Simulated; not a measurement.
A set of 12 reactions (substitution), with CCSD(T)/CBS values in kJ/mol:

| reaction | ΔE |
| --- | --- |
| `COC[SiH2]O` + `[AsH3]` → `O[SiH2]C[AsH2]` + CH₃OH | -77.7 |
| `FC(F)CBr` + HCl → `FC(Cl)CBr` + H–F | 0.3 |
| `C=NC[SiH2]C` + `OB(F)Br` → `COB(F)Br` + `C=NC[SiH3]` | 97.0 |
| `BCC(F)Cl` + H–F → `FC(F)Cl` + `BC` | 34.1 |
| `COCCF` + HCl → `FCCCl` + CH₃OH | -11.5 |
| `CNBCN` + `OCF` → `NCOCF` + `BNC` | 32.4 |
| `N#C[SiH](F)F` + `OC(F)[SiH3]` → `N#COC(F)[SiH3]` + `F[SiH2]F` | 130.2 |
| `CC#CC(F)(F)F` + `OC(F)F` → `FC(F)OC(F)(F)F` + `C#CC` | 23.5 |
| `C[SiH](F)CS` + `NC1C[SiH2]1` → `CNC1C[SiH2]1` + `F[SiH2]CS` | 79.0 |
| `OBC(F)S` + HCl → `OBC(F)Cl` + H₂S | 15.4 |
| `CC(C)[Si]Cl` + `[OH][Ga]([Br])[O][SiH3]` → `CC(C)[O][Ga]([Br])[O][SiH3]` + `[SiH]Cl` | 66.6 |
| `CC(=O)C=C(C)C` + H–F → `CC(C)=CF` + `CC=O` | 79.1 |

Calculated with an electronic-structure code (gas phase, PBE0-D4/def2-TZVP geometries, no zero-point term in ΔE). CCSD(T)/CBS adds triple-zeta CCSD(T) − MP2 to the extrapolated MP2 energy (def2 sets, frozen cores). This one scheme is used for every species. Functionals use def2-TZVPP. B3LYP here is the variant with VWN-RPA as its local correlation; programs differ in this. For As, Br, Ga outer-core shells are correlated without core-valence functions, which leaves a few kJ/mol of doubt a bond. Scalar relativity is left out up to krypton. One conformer a species, not always the lowest.

Question: Give the mean, mean absolute and largest difference (level minus CCSD(T)/CBS, kJ/mol) for: PBE-D4, PBE0-D4, B3LYP-D4, r2SCAN, PBE0, B3LYP, MP2/def2-TZVPP, SCS-MP2/def2-TZVPP, CCSD/def2-TZVPP, CCSD(T)/def2-TZVPP, MP2/def2-QZVPP, HF/CBS(def2), MP2/CBS(def2), CCSD/CBS(def2). (Estimate.)

Answer: the program gave:
```tsv
level	mean	mean absolute	largest
PBE-D4	-1.8	6.9	-20.1
PBE0-D4	-1.1	4.9	-16.0
B3LYP-D4	-2.7	8.0	-16.6
r2SCAN	-2.0	7.3	-22.8
PBE0	-2.1	6.2	-18.2
B3LYP	-4.5	10.9	-24.9
MP2/def2-TZVPP	1.2	3.2	7.8
SCS-MP2/def2-TZVPP	-1.9	3.3	-5.5
CCSD/def2-TZVPP	-1.6	5.1	12.2
CCSD(T)/def2-TZVPP	-1.2	4.1	8.3
MP2/def2-QZVPP	1.9	5.0	10.2
HF/CBS(def2)	-8.2	15.3	30.5
MP2/CBS(def2)	2.4	6.7	12.3
CCSD/CBS(def2)	-0.4	1.4	-5.0
```

The largest T1 diagnostic in the set is 0.014, for `CC=O` (customary mark 0.02).

CCSD(T)/CBS is a level of theory with its own doubt, and the functionals carry their triple-zeta basis error, so these figures describe this set and don't rank the functionals.

Wall-clock times of runs on species here (2 to 18 atoms): PBE-D4/def2-TZVPP single point (43 runs), 0.2 to 13 s each on 2 to 4 threads, plus one NVIDIA H100 GPU for 2 of the runs; B3LYP-D4/def2-TZVPP single point (43 runs), 0.25 to 14 s each on 2 to 4 threads, plus one NVIDIA H100 GPU for 2 of the runs; PBE0-D4/def2-TZVP relaxation (43 runs), 0.6 to 81 s each on 2 to 4 threads, plus one NVIDIA H100 GPU for 4 of the runs; CCSD(T)/def2-TZVPP single point (43 runs), 0.25 s to 8.4 min each on 2 to 4 threads, plus one NVIDIA H100 GPU for 6 of the runs. They ran on various AMD EPYC, Arm Neoverse and Intel Xeon processors (where recorded). Some hosts and some GPUs were shared, so the times are rough. The program was a development build.
